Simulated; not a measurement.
Reactions of C3H10OSi (`CCCO[SiH3]`).

Program: an electronic-structure code. Geometries: PBE0-D4/def2-TZVP. ΔE: electronic, gas phase. CCSD(T)/CBS is the MP2 limit (def2-TZVPP, def2-QZVPP) plus CCSD(T) − MP2 in def2-TZVPP, frozen cores. This one scheme is used for every species. Functionals use def2-TZVPP. Each species was taken in one conformer, which may not be the lowest.

| reaction | CCSD/CBS(def2) (kJ/mol) | ωB97X-V (kJ/mol) | CCSD(T)/CBS(def2) (kJ/mol) |
| --- | --- | --- | --- |
| `CCCO[SiH3]` + `NC(O)(F)F` → `NC(F)(F)O[SiH3]` + `CCCO` | 4 | 3 | 4 |
| `CCCO[SiH3]` + `BO` → `BOCO[SiH3]` + `CC` | 25 | 19 | 25 |
| `CCCO[SiH3]` + `[SiH3]OBS` → `CSBO[SiH3]` + `CCO[SiH3]` | 9 | 7 | 7 |
| `CCCO[SiH3]` + `BO` → `BOCCC` + `O[SiH3]` | -5 | -4 | -5 |
| `CCCO[SiH3]` + `C#CCCCC` → `C#CCCCCCCC` + `O[SiH3]` | -39 | -33 | -40 |
| `CCCO[SiH3]` + `[SiH3]S` → `[SiH3]OCS[SiH3]` + `CC` | 21 | 18 | 18 |

Largest T1 diagnostic: 0.014, for `BO`.

Wall-clock times of runs on species here: CCSD(T)/def2-QZVPP single point (2 runs), 37 s to 4.8 min each. They ran on 2 threads (processor not recorded). Development build of the program.
